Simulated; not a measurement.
Consider the ligand exchange at a Ga–C bond: `C[Si](C)(C)[CH2][Ga]([F])[Cl]` + NH₃ → `[NH2][Ga]([F])[Cl]` + `C[Si](C)(C)C`.

Calculated with an electronic-structure code (gas phase, PBE0-D4/def2-TZVP geometries, no zero-point term in ΔE). CCSD(T)/CBS adds triple-zeta CCSD(T) − MP2 to the extrapolated MP2 energy (def2 sets, frozen cores). This one scheme is used for every species. Functionals use def2-TZVPP. For Ga outer-core shells are correlated without core-valence functions, which leaves a few kJ/mol of doubt a bond. Scalar relativity is left out up to krypton. One conformer a species, not always the lowest.

| level | ΔE (kcal/mol) |
| --- | --- |
| r2SCANh-D4 | -4.0 |
| HF/CBS(def2) | -10.1 |

Question: What does CCSD(T)/CBS give? (An estimate is asked.)

Answer: The calculation gave: -3.3 kcal/mol. The listed levels differ from it by -0.7, -6.8 kcal/mol.

Largest T1 diagnostic among the species: 0.013.

In def2-TZVPP, CCSD(T) changes the Hartree–Fock value by +5.8 kcal/mol (the triples alone add +1.0 kcal/mol) and MP2 changes it by +6.2 kcal/mol. At CCSD(T), def2-SVP lies −3.0 kcal/mol from the extrapolated value and def2-TZVPP −0.7 kcal/mol.

CCSD(T)/CBS has its own doubt, a few kJ/mol and more with outer-core shells, so smaller differences from it don't rank the levels.

Wall times of runs on species here (4 to 19 atoms): CCSD(T)/def2-SVP single point (4 runs), 0.51 to 8 s each on 2 to 4 threads, plus one NVIDIA H100 GPU for 2 of the runs; PBE0-D4/def2-TZVP vibrational analysis (2 runs), 7.5 s to 1.9 min each on 2 threads. The processor was AMD EPYC 7R13 (where recorded). Some hosts and some GPUs were shared with other jobs. The program was a development build.
